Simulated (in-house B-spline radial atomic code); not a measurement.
Inner levels of moscovium as electrons are removed. A shift is the extra binding of the orbital against the neutral atom ([Rn] 5f14 6d10 7s2 7p3). Computed with an all-electron radial atomic-structure program (B-spline basis): non-relativistic Hartree-Fock, average of the configuration, point nuclei.

For ions that NIST doesn't list, the configuration is carried over from the isoelectronic series.

This level leaves out relativity, spin-orbit splitting included, which matters for heavy ions.

```tsv
ion	configuration	shift of 3s (eV)	shift of 3p (eV)	shift of 2p (eV)	radius of 3s (bohr)	radius of 3p (bohr)	radius of 2p (bohr)	Σ<r²> (bohr²)	change of density at nucleus (bohr⁻³)
Mc91+	[Ar] 3d6	6799.12	6862.87	7602.19	0.12805	0.12047	0.045589	0.23316	-6649.38
Mc92+	[Ar] 3d5	6995.74	7064.75	7880.49	0.12765	0.12006	0.045556	0.21943	-6286.36
Mc93+	[Ar] 3d4	7193.41	7267.79	8160.71	0.12726	0.11965	0.045522	0.20594	-5919.56
Mc94+	[Ar] 3d3	7392.14	7472	8442.86	0.12687	0.11924	0.045487	0.19268	-5548.93
Mc95+	[Ar] 3d2	7591.92	7677.38	8726.94	0.12648	0.11883	0.045452	0.17965	-5174.51
Mc96+	[Ar] 3d1	7792.75	7883.92	9012.93	0.12609	0.11843	0.045417	0.16683	-4796.28
Mc97+	[Ne] 3s2 3p6	7994.64	8091.63	9300.84	0.12571	0.11802	0.045381	0.15423	-4414.25
Mc98+	[Ne] 3s2 3p5	8172.01	8288.82	9560.84	0.12542	0.11766	0.045376	0.13754	-4014.17
Mc99+	[Ne] 3s2 3p4	8350.09	8486.83	9822.15	0.12514	0.11733	0.045346	0.12105	-3610.93
```

Run times: 10 timed runs behind this needed 0.03 to 0.12 s of wall time each (median 0.04 s), on one thread (processor not recorded).
